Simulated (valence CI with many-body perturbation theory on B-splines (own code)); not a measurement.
## Mt77+: one-electron terms

Method: valence CI with perturbative core correlation (CI+MBPT): four valence electrons over a frozen Dirac-Fock core [Ar] 3d10, radial functions for each j: 11 s, 11 p, 10 d, 8 f, 5 g, 2 h, with the one-electron correlation potential Σ1, the two-electron term Σ2, the three-electron term Σ3, Breit, model QED; selected CI, second order for the rest, scaled by the run's own slope (own B-spline code, finite nucleus).

The last digits are not significant, and no measured levels were compared; by estimate large intervals hold to a few tenths of a per cent, small ones and those within an open d or f shell to about a per cent. Among the levels kept, up to 590 cm⁻¹ of a level comes from second order outside the variational space, and about a tenth of that is noise between levels of different J, which matters for small intervals.

These are the spectroscopic orbitals of the CI (the correlating ones are not listed), shaped by the core and the other valence electrons. h is the expectation value of the core's Dirac-Fock operator, without the valence repulsion; Σ1 is computed up to l = 3 at one energy for each symmetry, that of its lowest orbital but kept below the first core excitation, so for empty shells it is not the orbital's own correlation shift; Breit and QED include the response of the core.

| Orbital | h (hartree) | Σ1 (cm⁻¹) | Breit (cm⁻¹) | QED (cm⁻¹) | ⟨r⟩ (bohr) |
| --- | --- | --- | --- | --- | --- |
| 4s1/2 | -277.96 | -19440 | 81425 | 58808 | 0.2204 |
| 5s1/2 | -166.88 | -7042 | 36226 | 27283 | 0.3688 |
| 6s1/2 | -111.19 | -3432 | 18864 | 14673 | 0.5564 |
| 7s1/2 | -79.345 | -1960 | 11218 | 8806 | 0.7820 |
| 8s1/2 | -59.445 | -1232 | 7215 | 5695 | 1.046 |
| 9s1/2 | -46.186 | -827 | 4914 | 3893 | 1.349 |
| 4p1/2 | -270.63 | -21849 | 126913 | 13370 | 0.2146 |
| 5p1/2 | -163.28 | -7967 | 57228 | 6210 | 0.3656 |
| 6p1/2 | -109.19 | -3930 | 29695 | 3376 | 0.5552 |
| 7p1/2 | -78.123 | -2259 | 17782 | 2037 | 0.7829 |
| 8p1/2 | -58.646 | -1426 | 11489 | 1322 | 1.049 |
| 9p1/2 | -45.636 | -960 | 7851 | 906 | 1.354 |
| 4p3/2 | -239.66 | -15014 | 54539 | 13521 | 0.2446 |
| 5p3/2 | -148.5 | -6187 | 25720 | 6527 | 0.4039 |
| 6p3/2 | -101 | -3219 | 16705 | 3642 | 0.6016 |
| 7p3/2 | -73.123 | -1906 | 10207 | 2237 | 0.8377 |
| 8p3/2 | -55.371 | -1227 | 6690 | 1471 | 1.112 |
| 9p3/2 | -43.376 | -838 | 4623 | 1018 | 1.425 |
| 4d3/2 | -229.45 | -18852 | 51188 | -1093 | 0.2308 |
| 5d3/2 | -143.53 | -7479 | 24474 | -394 | 0.3938 |
| 6d3/2 | -98.225 | -3848 | 13602 | -183 | 0.5949 |
| 7d3/2 | -71.415 | -2267 | 8339 | -100 | 0.8343 |
| 8d3/2 | -54.246 | -1456 | 5480 | -60.3 | 1.112 |
| 4d5/2 | -223.71 | -16495 | 33283 | 1317 | 0.2382 |
| 5d5/2 | -140.69 | -6509 | 15235 | 761 | 0.4028 |
| 6d5/2 | -96.611 | -3349 | 8565 | 462 | 0.6057 |
| 7d5/2 | -70.411 | -1976 | 5198 | 298 | 0.8469 |
| 8d5/2 | -53.581 | -1271 | 3396 | 202 | 1.127 |
| 4f5/2 | -213.41 | -17474 | 25020 | -1790 | 0.2104 |
| 5f5/2 | -136.03 | -5784 | 10572 | -849 | 0.3793 |
| 6f5/2 | -94.065 | -2915 | 5511 | -473 | 0.5855 |
| 7f5/2 | -68.86 | -1723 | 3289 | -291 | 0.8300 |
| 4f7/2 | -211.54 | -15669 | 12549 | -509 | 0.2137 |
| 5f7/2 | -135.01 | -5238 | 5398 | -202 | 0.3832 |
| 6f7/2 | -93.465 | -2669 | 2924 | -103 | 0.5901 |
| 7f7/2 | -68.479 | -1589 | 1771 | -60.5 | 0.8353 |
| 5g7/2 | -132.41 |  | 1567 | -262 | 0.3429 |
| 6g7/2 | -92.02 |  | 1235 | -174 | 0.5514 |
| 7g7/2 | -67.591 |  | 842 | -117 | 0.7985 |
| 5g9/2 | -131.94 |  | 371 | 45.0 | 0.3449 |
| 6g9/2 | -91.743 |  | 295 | 7.0 | 0.5537 |
| 7g9/2 | -67.415 |  | 193 | -1.4 | 0.8011 |
| 6h9/2 | -91.431 |  |  |  | 0.4950 |
| 6h11/2 | -91.254 |  |  |  | 0.4965 |

Among the shells of the start configuration 4s2 4p2, Σ1 is largest in size for 4p1/2, where it is 0.037 % of h.

Lowest root of each symmetry, sizes in configuration state functions:

| J | Parity | Roots | Reference | Variational | Second order | Change by selected CI (cm⁻¹) | Change by second order (cm⁻¹) |
| --- | --- | --- | --- | --- | --- | --- | --- |
| 0 | even | 10 | 41 | 19677 | 71874 | -12185 | 0 |
| 1 | even | 13 | 81 | 32000 | 203573 | -10447 | -33 |
| 2 | even | 22 | 117 | 31995 | 300144 | -10895 | -136 |
| 3 | even | 15 | 100 | 31998 | 329449 | -16390 | -156 |
| 4 | even | 11 | 85 | 32000 | 333180 | -17362 | -172 |
| 5 | even | 3 | 48 | 31993 | 249174 | -11561 | -53 |
| 6 | even | 1 | 24 | 19938 | 216124 | -21737 | -37 |
| 0 | odd | 9 | 44 | 23776 | 83417 | -9285 | -2 |
| 1 | odd | 23 | 117 | 31997 | 333707 | -10822 | -87 |
| 2 | odd | 29 | 149 | 31997 | 398277 | -9755 | -186 |
| 3 | odd | 26 | 143 | 31994 | 437461 | -14471 | -264 |
| 4 | odd | 18 | 114 | 31998 | 416990 | -19758 | -217 |
| 5 | odd | 8 | 76 | 31986 | 315081 | -14940 | -188 |
| 6 | odd | 2 | 41 | 25770 | 191279 | -14920 | -24 |

Timing: the calculation behind this needed 2.8 min on one thread of AMD EPYC 7R43 (Zen 3). The host was shared with other jobs.
